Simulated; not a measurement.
Program: an electronic-structure code. Geometries: PBE0-D4/def2-TZVP. ΔE: electronic, gas phase. CCSD(T)/CBS is the MP2 limit (def2-TZVPP, def2-QZVPP) plus CCSD(T) − MP2 in def2-TZVPP, frozen cores. This one scheme is used for every species, atoms too. No spin–orbit coupling; open shells (•) take unrestricted orbitals. Bonds to Ge are less sure, by a few kJ/mol each and by 10 to 20 or more in all where they break to atoms, as the def2 sets lack core-valence functions. Scalar relativity is left out up to krypton.

Reaction (hydrogen abstraction from a Ge–H bond): `[CH3][GeH2][C]#N` + H• → `[CH3][GeH][C]#N`• + H₂

`[CH3][GeH2][C]#N`:

```xyz
9

C     1.064   -0.769    0.040
Ge   -0.767   -0.146   -0.131
C    -0.761    1.765    0.148
N    -0.729    2.904    0.318
H     1.694   -0.282   -0.704
H     1.102   -1.848   -0.114
H     1.445   -0.538    1.034
H    -1.700   -0.723    0.940
H    -1.347   -0.363   -1.533
```

`[CH3][GeH][C]#N`•:

Cartesian coordinates in Å:
```
C 1.054 0.421 -0.492
Ge -0.713 0.602 0.312
C -1.191 -1.078 1.114
N -1.457 -2.053 1.674
H 1.350 1.365 -0.949
H 1.781 0.143 0.270
H 1.019 -0.358 -1.256
H -1.842 0.957 -0.674
```

H₂:

```xyz
2

H     0.118    0.272   -0.227
H    -0.118   -0.272    0.227
```

| species | HF/def2-SVP energy (Eh) |
| --- | --- |
| `[CH3][GeH2][C]#N` | -2208.09770 |
| H• | -0.49928 |
| `[CH3][GeH][C]#N`• | -2207.48631 |
| H₂ | -1.12893 |

Task: Work out ΔE.

Result: ΔE = (-2207.48631) + (-1.12893) − (-2208.09770) − (-0.49928) = -0.01826 Eh = -47.9 kJ/mol. CCSD(T)/CBS gives -77.4 kJ/mol.

Largest T1 diagnostic among the species: 0.017.

From r2SCAN to r2SCAN0 (25 % exact exchange), in def2-TZVPP and without D4, ΔE moves by +3.7 kJ/mol. At CCSD(T), def2-SVP lies +8.7 kJ/mol from the extrapolated value and def2-TZVPP +0.6 kJ/mol. Leaving LDA and LC-ωPBE aside and taking each functional with its dispersion term where it has one, the values, not all of them listed here, spread over 30.1 kJ/mol, from BLYP-D4 to PBE-QIDH. LDA lies +7.4 kJ/mol from PBE without D4.

Wall times of runs on species here (2 to 9 atoms): CCSD(T)/def2-QZVPP single point, 0.15 s on 2 threads; LC-wPBE/def2-TZVPP single point, 3 s on 4 threads; PBE0-D4/def2-TZVPP single point (3 runs), 0.05 to 4.7 s each on 2 to 4 threads; PBE0-D4/def2-TZVP relaxation (3 runs), 0.15 to 23 s each on 2 to 4 threads; MP2/def2-QZVPP single point (2 runs), 24 to 48 s each on 2 to 4 threads; CCSD(T)/def2-TZVPP single point (3 runs), 0.1 s to 3.2 min each on 2 to 4 threads. The processor was AMD EPYC 7B13 (where recorded). Some hosts were shared, and the program was a development build.
